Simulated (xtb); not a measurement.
HO4S, charge -1, singlet, from a rough starting geometry (a state made from the parent by changing its charge); GFN2-xTB (xtb).

xtb was given this input:
```
$ xtb mol.xyz --gfn 2 --chrg -1 --opt vtight --json

# file mol.xyz
6

O     -1.06900754     1.21938160    -0.16088438
S     -0.42146427    -0.07226537     0.01289116
O     -0.13401200    -0.46389626     1.33843761
O     -1.01646490    -1.07641120    -0.87332099
O      1.10824967     0.21572712    -0.61022275
H      1.46336285     0.18940288     0.30903409
```

Output, abridged:

```
   ID    Z sym.   atoms
    1    8 O      1, 3-5
    2   16 S      2
    3    1 H      6

           -------------------------------------------------
          |                Calculation Setup                |
           -------------------------------------------------

           -------------------------------------------------
          |                 G F N 2 - x T B                 |
           -------------------------------------------------

          ...................................................
          :                      SETUP                      :
          :.................................................:
          :  # basis functions                  27          :
          :  # atomic orbitals                  26          :
          :  # shells                           12          :
          :  # electrons                        32          :
          :  max. iterations                   250          :
          :  Hamiltonian                  GFN2-xTB          :
          :  restarted?                      false          :
          :  GBSA solvation                  false          :
          :  PC potential                    false          :
          :  electronic temp.          300.0000000     K    :
          :  accuracy                    1.0000000          :
          :  -> integral cutoff          0.2500000E+02      :
          :  -> integral neglect         0.1000000E-07      :
          :  -> SCF convergence          0.1000000E-05 Eh   :
          :  -> wf. convergence          0.1000000E-03 e    :
          :  Broyden damping             0.4000000          :
          :  net charge                         -1          :
          :  unpaired electrons                  0          :
          ...................................................

 iter      E             dE          RMSdq      gap      omega  full diag
   1    -20.3514173 -0.203514E+02  0.101E+01    9.61       0.0  T
   2    -20.3637733 -0.123560E-01  0.585E+00    8.97       1.0  T
   3    -20.3688927 -0.511941E-02  0.123E+00    8.52       1.0  T
   4    -20.3697883 -0.895595E-03  0.579E-01    8.52       1.0  T
   5    -20.3701452 -0.356902E-03  0.221E-01    8.52       1.0  T
   6    -20.3702017 -0.565163E-04  0.783E-02    8.51       1.0  T
   7    -20.3702082 -0.653448E-05  0.175E-02    8.50       2.3  T
   8    -20.3702085 -0.278841E-06  0.591E-03    8.50       6.9  T
   9    -20.3702085 -0.124967E-07  0.177E-03    8.50      23.0  T
  10    -20.3702085 -0.348537E-08  0.305E-04    8.50     133.7  T
  11    -20.3702085 -0.526335E-10  0.102E-04    8.50     399.8  T

   *** convergence criteria satisfied after 11 iterations ***

         :::::::::::::::::::::::::::::::::::::::::::::::::::::
         ::                     SUMMARY                     ::
         :::::::::::::::::::::::::::::::::::::::::::::::::::::
         :: total energy             -20.289294476159 Eh    ::
         :: gradient norm              0.106243345954 Eh/a0 ::
         :: HOMO-LUMO gap              8.497766714297 eV    ::
         ::.................................................::
         :: SCC energy               -20.370208250699 Eh    ::
         :: -> isotropic ES            0.223848296355 Eh    ::
         :: -> anisotropic ES         -0.021416406624 Eh    ::
         :: -> anisotropic XC         -0.007203695962 Eh    ::
         :: -> dispersion             -0.004330530816 Eh    ::
         :: repulsion energy           0.080913774539 Eh    ::
         :: add. restraining           0.000000000000 Eh    ::
         :: total charge              -1.000000000000 e     ::
         :::::::::::::::::::::::::::::::::::::::::::::::::::::

      -----------------------------------------------------------
     |                   =====================                   |
     |                        A N C O P T                        |
     |                   =====================                   |
[...]
 * total energy  :   -20.2946498 Eh     change       -0.4029613E-05 Eh
 * total energy  :   -20.2946548 Eh     change       -0.4987358E-05 Eh
 * total energy  :   -20.2946584 Eh     change       -0.3626690E-05 Eh
 * total energy  :   -20.2946644 Eh     change       -0.6038310E-05 Eh
 * total energy  :   -20.2946675 Eh     change       -0.3089830E-05 Eh
 * total energy  :   -20.2946700 Eh     change       -0.2487581E-05 Eh
 * total energy  :   -20.2946720 Eh     change       -0.1996957E-05 Eh
 * total energy  :   -20.2946739 Eh     change       -0.1895093E-05 Eh
 * total energy  :   -20.2946745 Eh     change       -0.6235213E-06 Eh
 * total energy  :   -20.2946750 Eh     change       -0.4977116E-06 Eh
 * total energy  :   -20.2946751 Eh     change       -0.1192509E-06 Eh
 * total energy  :   -20.2946752 Eh     change       -0.5668385E-07 Eh
   *** GEOMETRY OPTIMIZATION CONVERGED AFTER 46 ITERATIONS ***
         :: total energy             -20.294675190043 Eh    ::
[...]
         6        2.0000           -0.3975096             -10.8168
         7        2.0000           -0.3518906              -9.5754
         8        2.0000           -0.3350440              -9.1170
         9        2.0000           -0.3142591              -8.5514
        10        2.0000           -0.2962667              -8.0618
        11        2.0000           -0.2563758              -6.9763
        12        2.0000           -0.2521624              -6.8617
        13        2.0000           -0.2503185              -6.8115
        14        2.0000           -0.2389334              -6.5017
        15        2.0000           -0.2361767              -6.4267
        16        2.0000           -0.2255191              -6.1367 (HOMO)
        17                          0.0902350               2.4554 (LUMO)
        18                          0.1512753               4.1164
        19                          0.2378366               6.4719
        20                          0.2422350               6.5916
        21                          0.3218698               8.7585
        22                          0.4248302              11.5602
        23                          0.4378874              11.9155
        24                          0.9486758              25.8148
        25                          1.3783590              37.5071
        26                          1.4092385              38.3473
      -------------------------------------------------------------
                  HL-Gap            0.3157541 Eh            8.5921 eV
             Fermi-level           -0.0676420 Eh           -1.8406 eV

     #   Z          covCN         q      C6AA      α(0)
     1   8 O        0.860    -0.713    29.070     7.229
     2  16 S        3.563     1.413    95.589    16.455
     3   8 O        0.860    -0.716    29.135     7.237
     4   8 O        0.860    -0.680    28.159     7.115
     5   8 O        1.662    -0.608    25.346     6.796
     6   1 H        0.935     0.303     0.699     1.307

 Mol. C6AA /au·bohr⁶  :        995.451632
 Mol. C8AA /au·bohr⁸  :      27270.714066
 Mol. α(0) /au        :         46.139160

Wiberg/Mayer (AO) data.
largest (>0.10) Wiberg bond orders for each atom

 ---------------------------------------------------------------------------
     #   Z sym  total        # sym  WBO       # sym  WBO       # sym  WBO
 ---------------------------------------------------------------------------
     1   8 O    1.722 --     2 S    1.406     4 O    0.120     3 O    0.118
     2  16 S    5.085 --     4 O    1.453     1 O    1.406     3 O    1.403
                             5 O    0.812
     3   8 O    1.719 --     2 S    1.403     4 O    0.120     1 O    0.118
     4   8 O    1.763 --     2 S    1.453     1 O    0.120     3 O    0.120
     5   8 O    1.923 --     6 H    0.892     2 S    0.812
     6   1 H    0.908 --     5 O    0.892
 ---------------------------------------------------------------------------

Topologies differ in total number of bonds
Writing topology from bond orders to xtbtopo.mol

molecular dipole:
                 x           y           z       tot (Debye)
 q only:        1.302       0.495       0.125
   full:        1.512       0.591       0.167       4.148
molecular quadrupole (traceless):
                xx          xy          yy          xz          yz          zz
 q only:        2.432       1.351      -1.040       0.017       0.193      -1.392
  q+dip:        2.564       1.537      -1.049       0.172       0.200      -1.516
   full:        2.969       1.753      -1.274       0.127       0.324      -1.695

optimized geometry written to: xtbopt.xyz

           -------------------------------------------------
          | TOTAL ENERGY              -20.294675190043 Eh   |
          | GRADIENT NORM               0.000047973561 Eh/α |
          | HOMO-LUMO GAP               8.592106146191 eV   |
           -------------------------------------------------

normal termination of xtb
```
